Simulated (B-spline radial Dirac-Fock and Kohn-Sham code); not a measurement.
# Am⁶⁺: M4-N45N45 lines in intermediate coupling

System: the Am⁶⁺ ion, [Rn] 5f3.

Input of the calculation (task.json; shells as n, l, electrons):

```json
{"items": [{
  "Z": 95,
  "q": 6,
  "cfg": [[1, 0, 2], [2, 0, 2], [2, 1, 6], [3, 0, 2], [3, 1, 6], [3, 2, 10], [4, 0, 2], [4, 1, 6], [4, 2, 10], [4, 3, 14], [5, 0, 2], [5, 1, 6], [5, 2, 10], [5, 3, 3], [6, 0, 2], [6, 1, 6]],
  "A": 243,
  "rrms": 5.9048,
  "do": ["binding", "quiet", "double"]
}]}
```

Launch: `python xray_run.py task.json out`

Level of theory: Dirac-Fock ΔSCF + Breit + QED; an atomic code on a B-spline grid. The two-hole levels come from diagonalising the Coulomb interaction among the jj configurations; intensities are independent-particle Coulomb rates. Kinetic energies are from the vacuum level. The model has no electron correlation. Open outer shells are spectators and are not coupled to the holes.

```csv
kinetic energy (eV),J,leading jj holes (weight),leading LS term (weight)
2174.9,0,N4N4 (0.99),³P0 (0.52)
2187.4,2,N4N4 (1.00),³F2 (0.62)
2232.9,4,N4N5 (1.00),¹G4 (0.85)
2233.8,1,N4N5 (1.00),³P1 (1.00)
2235.9,2,N4N5 (1.00),³P2 (0.51)
2240.8,3,N4N5 (1.00),³F3 (1.00)
2275.6,0,N5N5 (0.99),¹S0 (0.52)
2285.9,2,N5N5 (1.00),¹D2 (0.49)
2290.3,4,N5N5 (1.00),³F4 (0.85)
```

The intensity is shared as follows: 2232.9 eV 28.9 %, 2187.4 eV 25.6 %, 2240.8 eV 14.4 %, 2235.9 eV 13.2 %, 2233.8 eV 8.9 %, 2174.9 eV 8.4 %, 2285.9 eV 0.4 %, 2290.3 eV 0.1 %, 2275.6 eV 0.0 %.

The strongest line, by its leading LS label ¹G4, lies at 2232.9 eV. The mean weight of the leading component is 1.00 in jj and 0.71 in LS coupling, so jj labels describe these levels better.
